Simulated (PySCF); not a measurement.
A series of related compounds: `C=Cn1cpcn1`, C$_{4}$H$_{5}$N$_{2}$P; SMILES CC(C)(C)c1n[nH]cp1, C$_{6}$H$_{11}$N$_{2}$P; SMILES CCc1[nH]ncp1, C$_{4}$H$_{7}$N$_{2}$P; SMILES c1n[nH]c(C=C)p1, C$_{4}$H$_{5}$N$_{2}$P; SMILES c1n[nH]c(C)p1, C$_{3}$H$_{5}$N$_{2}$P; `Clc1n[nH]cp1`, C$_{2}$H$_{2}$ClN$_{2}$P; SMILES CC(C)(C)Cn1cpcn1, C$_{7}$H$_{13}$N$_{2}$P; SMILES [SiH3]n1cpcn1, C$_{2}$H$_{5}$N$_{2}$PSi; SMILES c1n[nH]c(C#N)p1, C$_{3}$H$_{2}$N$_{3}$P; SMILES p1cn[nH]c1, C$_{2}$H$_{3}$N$_{2}$P; `C[SiH](C)n1cpcn1`, C$_{4}$H$_{9}$N$_{2}$PSi; `InChI=1S/C5H9N2P/c1-2-3-7-5-8-4-6-7/h4-5H,2-3H2,1H3`.

Computational details: GFN2-xTB geometry, NMR shieldings at PBE0/pcSseg-1/GIAO, in PySCF 2.14.0 with density-fitted response routines (one conformer, gas phase, non-relativistic Hamiltonian, one averaged value for each set of equivalent atoms).

Shifts are taken against calculated references (same method and geometry level): 31P (σref 318.38) against H3PO4.

Question: How does the 31P shift change along the series?

Answer: 
```tsv
compound	change	δ (ppm)	HOMO–LUMO gap (eV)
C=Cn1cpcn1	H replaced by vinyl	114.8	5.56
CC(C)(C)c1n[nH]cp1	H replaced by tBu	98.1	6.32
CCc1[nH]ncp1	H replaced by C2H5	93.8	6.36
C=Cc1[nH]ncp1	H replaced by vinyl	98.9	5.00
Cc1[nH]ncp1	H replaced by CH3	99.9	6.39
Clc1n[nH]cp1	H replaced by Cl	104.7	6.31
CC(C)(C)Cn1cpcn1	H replaced by neopentyl	110.4	6.39
[SiH3]n1cpcn1	H replaced by SiH3	110.9	6.37
N#Cc1[nH]ncp1	H replaced by CN	165.2	5.60
c1n[nH]cp1	base	103.0	6.52
C[SiH](C)n1cpcn1	H replaced by SiHMe2	106.6	6.40
CCCn1cpcn1	H replaced by nPr	108.5	6.40
```

Cost: 12 timed runs behind this (PBE0/pcSseg-1 NMR shielding; inputs of 8 to 23 atoms) needed 12 to 82 s of wall time each (median 27 s), on one thread of various Arm Neoverse and Intel Xeon processors (where recorded). Some hosts were shared with other jobs.
